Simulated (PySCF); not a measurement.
Geometries of 2 isomers of C5H6Cl2, from PBE0-D3(BJ)/def2-SVP geometry optimisation, gas phase (PySCF). One conformer each, no zero-point energy, no frequencies.

Problem. Which is lower in electronic energy at this level?
A.
```xyz
13
angstrom
C     -2.942   -0.372   -0.225
C     -1.815    0.273   -0.546
Cl    -1.917    1.654   -1.605
C     -0.460   -0.071   -0.087
Cl    -0.385   -1.454    0.973
C      0.663    0.586   -0.421
C      2.048    0.276    0.014
H     -2.906   -1.239    0.435
H     -3.904   -0.041   -0.617
H      0.523    1.439   -1.090
H      2.085   -0.583    0.696
H      2.686    0.061   -0.859
H      2.496    1.148    0.519
```
B.
```xyz
13
angstrom
C      1.412   -1.403    0.396
C      1.051   -0.289   -0.251
C     -0.239    0.401   -0.175
C     -0.464    1.518   -0.889
C     -1.356   -0.102    0.694
Cl    -0.915   -0.095    2.426
Cl    -1.920   -1.722    0.193
H      2.410   -1.824    0.257
H      0.738   -1.927    1.077
H      1.774    0.190   -0.921
H      0.311    1.932   -1.539
H     -1.419    2.048   -0.847
H     -2.228    0.555    0.607
```

Solution. A. That is `C=C(Cl)/C(Cl)=C/C`, 8.7 kcal/mol below the other.

| SMILES | atoms numbered as above | E (Eh) | relative (kcal/mol) | relative (kJ/mol) | dipole (D) |
| --- | --- | --- | --- | --- | --- |
| C=C(Cl)/C(Cl)=C/C | [CH2:1]=[C:2]([Cl:3])/[C:4]([Cl:5])=[CH:6]/[CH3:7] | -1113.55264 | 0.0 | 0.0 | 0.79 |
| C=CC(=C)C(Cl)Cl | [CH2:1]=[CH:2][C:3](=[CH2:4])[CH:5]([Cl:6])[Cl:7] | -1113.53875 | 8.7 | 36.5 | 1.87 |

Of two timed runs behind this (PBE0-D3(BJ)/def2-SVP geometry optimisation; inputs of 13 atoms), the shorter took 30 s of wall time and the longer 60 s, on one thread of AMD EPYC 9R14 (where recorded). Some hosts were shared with other jobs, which can slow a run.
